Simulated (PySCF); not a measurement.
An unknown is described by computed data only.

Formula: C8H11PSi.

| Property | Result |
| --- | --- |
| 1H NMR | chemical shifts (computed TMS as zero) by class: 9.69 (1 H), 7.60 (2 H), 7.56 (2 H), 3.92 (3 H), 2.55 (3 H) ppm [GIAO PBE0/pcSseg-1] |
| Dipole | 1.84 D [PBE0/pcSseg-1] |
| NMR, other nuclei | isotropic shieldings of nuclei other than C and H, by class: 435 (1 Si), -98 (1 P) ppm [GIAO PBE0/pcSseg-1] |
| 13C NMR | chemical shifts (computed TMS as zero) by class: 198.2 (1 C), 152.5 (1 C), 145.2 (1 C), 136.0 (2 C), 134.4 (2 C), 24.2 (1 C) ppm [GIAO PBE0/pcSseg-1] |
| Rotational structure | rotational constants A, B, C: 1.784, 0.595, 0.505 GHz [GFN2-xTB] |

Electronic properties: PySCF, gas phase, density fitting. Levels stand in brackets. One conformer (not necessarily the lowest) at the GFN2-xTB geometry, without solvent, vibrations or thermal averaging. GFN2-xTB frequencies show an imaginary mode (25i cm⁻¹), so this geometry is no minimum at that level. Each NMR value is the plain mean over a class of atoms that symmetry, rotation or inversion makes alike.

Q: Propose a structure and show how it fits.

A: Numbering: `[CH3:1][c:2]1[cH:3][cH:4][c:5](/[P:6]=[CH:7]\[SiH3:8])[cH:9][cH:10]1`. 8 carbons fall into 6 classes; from least to most shielded: carbon bonded to P, Si and H [C7] (198.2 ppm), substituted aromatic carbon [C5] (152.5 ppm), substituted aromatic carbon [C2] (145.2 ppm), aromatic CH carbon [C4/C9] (136.0 ppm, 2 C), aromatic CH carbon [C3/C10] (134.4 ppm, 2 C), benzylic-type carbon [C1] (24.2 ppm). Hydrogen classes from least to most shielded: 1 H on a carbon bonded to P, Si and H, C7 (9.69 ppm), 2 H on 2 aromatic CH carbons, C4/C9 (7.60 ppm), 2 H on 2 aromatic CH carbons, C3/C10 (7.56 ppm), 3 H on an SiH3 silicon, Si8 (3.92 ppm, a mean of values up to 0.9 ppm apart in this geometry), 3 H on a benzylic-type carbon, C1 (2.55 ppm). The other shieldings belong to: 435 ppm, SiH3 silicon [Si8]; -98 ppm, phosphorus bonded to 2 C [P6]. The optimised geometry has point group C1 and is an asymmetric top. Structure: `Cc1ccc(/P=C\[SiH3])cc1`. Computed isomers that give other values at the same levels: `[SiH3]c1ccpc(C2CC2)c1` (13C chemical shifts (computed TMS as zero) by class: 190.0 (1 C), 164.2 (1 C), 143.2 (1 C), 141.9 (1 C), 136.0 (1 C), 25.7 (1 C), 23.4 (2 C) ppm); `[SiH3]c1ccc(C2CC2)pc1` (13C chemical shifts (computed TMS as zero) by class: 193.3 (1 C), 172.9 (1 C), 140.6 (1 C), 137.5 (1 C), 136.0 (1 C), 25.9 (1 C), 23.4 (2 C) ppm); `[SiH3]c1cpccc1C1CC1` (13C chemical shifts (computed TMS as zero) by class: 174.4 (1 C), 168.3 (1 C), 154.6 (1 C), 146.0 (1 C), 138.3 (1 C), 23.4 (1 C), 9.6 (2 C) ppm). The assignments are read from this structure; whether some other isomer fits the data as well wasn't checked.

Conformer computed: `[CH3:1][c:2]1[cH:3][cH:4][c:5](/[P:6]=[CH:7]\[SiH3:8])[cH:9][cH:10]1`: C4–C5–P6–C7 62°.

Time and hardware: 4 timed runs behind this (PBE0/pcSseg-1 NMR shielding; inputs of 21 atoms) took 49 to 95 s of wall time each, on one thread of Arm Neoverse N1 or Arm Neoverse V2 (where recorded). Some hosts were shared, so the times are rough.
